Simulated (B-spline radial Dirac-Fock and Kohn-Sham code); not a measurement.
Radiative decay of the 3d3/2 hole in Cm⁴⁺

System: Cm⁴⁺ in the configuration [Rn] 5f6, inside a Watson sphere of charge -4 and radius 1.8 Å (a model of the Madelung potential; inside it an electron's potential energy is raised by 32.0 eV).

Input of the calculation (task.json; shells as n, l, electrons):

```json
{"items": [{
  "Z": 96,
  "q": 4,
  "cfg": [[1, 0, 2], [2, 0, 2], [2, 1, 6], [3, 0, 2], [3, 1, 6], [3, 2, 10], [4, 0, 2], [4, 1, 6], [4, 2, 10], [4, 3, 14], [5, 0, 2], [5, 1, 6], [5, 2, 10], [5, 3, 6], [6, 0, 2], [6, 1, 6]],
  "A": 247,
  "rrms": 5.8153,
  "watson": [-4, 1.8],
  "do": ["binding", "quiet", "decay"],
  "holes": ["K", "L1", "L2", "L3", "M1", "M2", "M3", "M4", "M5", "N1", "N2", "N3", "N4", "N5", "N6", "N7"]
}]}
```

Command: `python xray_run.py task.json out`

Method: independent-particle rates on relativistic LDA orbitals of the hole state (multipoles up to L = 3, Coulomb Auger matrix elements, transition energies from Dirac-Fock). Computed with a radial atomic solver.

```csv
line,multipole,energy (eV),width (meV),share (%)
Mζ2,E1,2718.2,9.45,3.93
M4-N3,E1,3013.7,0.781,0.325
Mβ,E1,3738.9,217,90.1
M4-O2,E1,3913.3,2.27,0.944
M4-O3,E1,3985.9,0.190,0.0789
M4-P2,E1,4201.2,0.434,0.180
M4-O6,E1,4228.0,10.5,4.37
```

The listed lines hold 99.9 % of the radiative rate. The radiative width is 0.240 eV in the length form and 0.242 eV in the velocity form; the two differ because the transition energies are not eigenvalue differences of the potential that gave the orbitals.
